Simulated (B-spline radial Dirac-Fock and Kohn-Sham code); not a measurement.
Model: Dirac-Fock energy differences between relaxed states, corrected for Breit and QED terms. Program: a radial B-spline solver. No correlation.

Q: Identify the element and charge state from the binding energies below (tabulated ground configuration; the least bound level is included).

| level | binding energy (eV) |
| --- | --- |
| K | 136774.9 |
| L1 | 32600.1 |
| L2 | 31821.7 |
| L3 | 27012.4 |
| M1 | 13186.4 |
| M2,3 | 12069.7 |

A: Cm⁸³⁺: Z = 96 with 13 electrons, [Ne] 3s2 3p1. The hydrogen-like estimate √(E/Ry) = 100.3 for the K level lies 4.3 above Z (screening lowers it, relativity raises it); the outermost level, at 12069.7 eV, fixes the charge.

Q: An atom or ion in its tabulated ground configuration has these computed binding energies (the last is its least bound level). Which is it?

| level | binding energy (eV) |
| --- | --- |
| K | 25938.7 |
| L1 | 5137.1 |
| L2 | 4871.1 |
| M1 | 1913.0 |
| M2,3 | 1794.0 |

A: Pd³⁰⁺: Z = 46 with 16 electrons, [Ne] 3s2 3p4. The hydrogen-like estimate √(E/Ry) = 43.7 for the K level lies 2.3 below Z (screening lowers it, relativity raises it); the outermost level, at 1794.0 eV, fixes the charge.

Q: An atom or ion in its tabulated ground configuration has these computed binding energies (the last is its least bound level). Which is it?

```
level  binding energy (eV)
2p1/2              12802.9
2p3/2              11288.5
3d3/2               2443.3
4p3/2                868.0
4d3/2                686.7
4d5/2                671.5
   5s                425.7
```

A: Os¹⁷⁺: Z = 76 with 59 electrons, [Kr] 4d10 4f12 5s1.
